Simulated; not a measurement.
Fr I, 87 electrons, occupied as [Rn] 7s1 (the NIST ground configuration).

Method: scalar-relativistic Kohn-Sham, LB94 model potential, spin-polarised, spherical densities, finite nucleus; open shells are filled with parallel spins first (spin-orbit coupling, left out, can overturn this in heavy ions); Fermi nuclear charge, rms radius 5.6951 fm; computed with a radial shooting solver on a logarithmic mesh with Libxc functionals.

Energy parts (eV):
kinetic: 760956.99
electron-nucleus: -1659499.38
Hartree: 250345.62
(The LB94 potential has no energy functional, so no total or exchange-correlation energy is given.)

Orbitals (lengths in bohr, moments of r in powers of bohr; r(90%) holds 90 % of the orbital's charge):
| orbital | occ. | eigenvalue (eV) | r(90%) |
|---|---|---|---|
| 1s up | 1 | -101629.6 | 0.0272 |
| 1s down | 1 | -101629.6 | 0.0272 |
| 2s up | 1 | -18617.29 | 0.0968 |
| 2s down | 1 | -18617.29 | 0.0968 |
| 2p up | 3 | -15751.13 | 0.0933 |
| 2p down | 3 | -15751.13 | 0.0933 |
| 3s up | 1 | -4603.912 | 0.235 |
| 3s down | 1 | -4603.907 | 0.235 |
| 3p up | 3 | -3795.805 | 0.244 |
| 3p down | 3 | -3795.801 | 0.244 |
| 3d up | 5 | -3030.921 | 0.229 |
| 3d down | 5 | -3030.917 | 0.229 |
| 4s up | 1 | -1118.041 | 0.501 |
| 4s down | 1 | -1118.036 | 0.501 |
| 4p up | 3 | -854.5501 | 0.542 |
| 4p down | 3 | -854.5461 | 0.542 |
| 4d up | 5 | -567.5873 | 0.580 |
| 4d down | 5 | -567.5837 | 0.580 |
| 4f up | 7 | -255.8383 | 0.619 |
| 4f down | 7 | -255.8342 | 0.619 |
| 5s up | 1 | -228.9984 | 1.06 |
| 5s down | 1 | -228.9897 | 1.06 |
| 5p up | 3 | -150.2415 | 1.21 |
| 5p down | 3 | -150.2410 | 1.21 |
| 5d down | 5 | -63.9318 | 1.51 |
| 5d up | 5 | -63.9249 | 1.51 |
| 6s down | 1 | -33.5033 | 2.50 |
| 6s up | 1 | -33.4856 | 2.48 |
| 6p down | 3 | -16.6365 | 3.30 |
| 6p up | 3 | -16.4378 | 3.23 |
| 7s down | 0 | -6.0064 | 6.94 |
| 7s up | 1 | -4.9084 | 7.18 |
| 6d down | 0 | -3.8587 | 7.19 |
| 7p down | 0 | -3.5883 | 9.45 |
| 6d up | 0 | -2.9283 | 7.51 |
| 7p up | 0 | -2.7143 | 10.5 |

The highest occupied level is 7s up at -4.908 eV. The configuration is held as typed, so some empty levels lie below it. The spin density at the nucleus is 82.07 e/bohr^3 (1s 0.32, 2s 0.14, 3s 0.08, 4s 0.13, 5s 0.33, 6s 2.95, 7s 78.13). Summed over all electrons, <r^2> = 91.59 bohr^2, which gives a Langevin (diamagnetic) susceptibility term of -72.5 x 10^-6 cm^3/mol.

Timing: the calculation behind this took 23 s on one thread (processor not recorded).
